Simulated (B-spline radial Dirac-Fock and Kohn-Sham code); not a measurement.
## What relativity does to the binding energies of Pu²⁵⁺

System: plutonium as Pu²⁵⁺, 1s2 2s2 2p6 3s2 3p6 3d10 4s2 4p6 4d10 4f14 5s2 5p6 5d1.

Both columns are ΔSCF binding energies of the configuration average from a radial atomic solver: non-relativistic Hartree-Fock with a point nucleus, and Dirac-Fock with a finite nucleus and the Coulomb interaction alone, averaged over the two j levels with weights 2j+1.

```
shell  Hartree-Fock (eV)  Dirac-Fock (eV)  shift (eV)  shift (%)
   1s           106306.6         123234.6   +16928.03     +15.92
   2s            19187.2          23881.8    +4694.51     +24.47
   2p            18572.2          20195.8    +1623.62      +8.74
   3s             5393.0           6610.0    +1217.02     +22.57
   3p             5092.2           5562.5     +470.32      +9.24
   3d             4536.4           4510.2      -26.17      -0.58
   4s             1858.9           2198.5     +339.64     +18.27
   4p             1717.3           1844.9     +127.62      +7.43
   4d             1454.3           1446.4       -7.89      -0.54
   4f             1091.6           1053.6      -38.01      -3.48
   5s              832.1            932.6     +100.49     +12.08
   5p              766.2            802.9      +36.67      +4.79
   5d              662.7            660.3       -2.34      -0.35
```

Relativity binds 1s, 2s, 2p, 3s, 3p, 4s, 4p, 5s, 5p more strongly, among those listed most of all 2s in relative terms, and 3d, 4d, 4f, 5d more weakly, because the contracted s and p shells screen the nucleus better.

Values without a named source are computed, but for edge energies of neutral atoms, which are taken from tables.
